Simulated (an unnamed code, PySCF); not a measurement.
This unnamed-code input computes a SVWN5/def2-TZVPD energy:

Unnamed-code input:
```yaml
crystal:
  periodic: [false, false, false]
  atoms:
    - {symbol: C, position_ang: [1.59951538, 0.15149275, -0.15366794]}
    - {symbol: C, position_ang: [0.25502399, 0.08284761, 0.01213456]}
    - {symbol: C, position_ang: [-0.90220123, 0.56822586, 0.49468196]}
    - {symbol: C, position_ang: [-0.99828104, -0.69723888, -0.28027633]}
    - {symbol: H, position_ang: [2.13384734, -0.60624271, -0.70954776]}
    - {symbol: H, position_ang: [2.16889767, 0.96951352, 0.26855711]}
    - {symbol: H, position_ang: [-1.43781327, 1.31903454, 1.04643692]}
    - {symbol: H, position_ang: [-1.17571018, -1.63546410, 0.24500137]}
    - {symbol: H, position_ang: [-1.41356413, -0.67880528, -1.28768116]}
basis:
  gaussian:
    orbitals: def2-TZVPD
hamiltonian:
  xc: {name: SVWN5}
magnetization: {spin_polarized: true, initial_magnetization: 1}
output: {forces: true}
```

Write the same calculation for PySCF and say what it gives.


```python
from pyscf import gto, scf, dft

mol = gto.M(
    atom='''
    C     1.59951538    0.15149275   -0.15366794
    C     0.25502399    0.08284761    0.01213456
    C    -0.90220123    0.56822586    0.49468196
    C    -0.99828104   -0.69723888   -0.28027633
    H     2.13384734   -0.60624271   -0.70954776
    H     2.16889767    0.96951352    0.26855711
    H    -1.43781327    1.31903454    1.04643692
    H    -1.17571018   -1.63546410    0.24500137
    H    -1.41356413   -0.67880528   -1.28768116
    ''',
    basis='def2-tzvpd',
    charge=0,
    spin=1,
    verbose=4,
)

mf = dft.UKS(mol, xc='svwn').density_fit(auxbasis='def2-universal-jkfit')
mf.grids.level = 3
mf.conv_tol = 1e-9
mf.max_cycle = 100
mf.max_memory = 1500
mf.kernel()
if not mf.converged:
    mf = mf.newton()
    mf.kernel(mf.make_rdm1())
for _ in range(2):
    mo, _, stable, _ = mf.stability(return_status=True)
    if stable:
        break
    mf.kernel(mf.make_rdm1(mo, mf.mo_occ))
mf.analyze()
```
It gives -153.89812 Eh, and the unnamed code -153.89804 Eh, a difference of 0.08 mEh, from the treatment of integrals and grids.
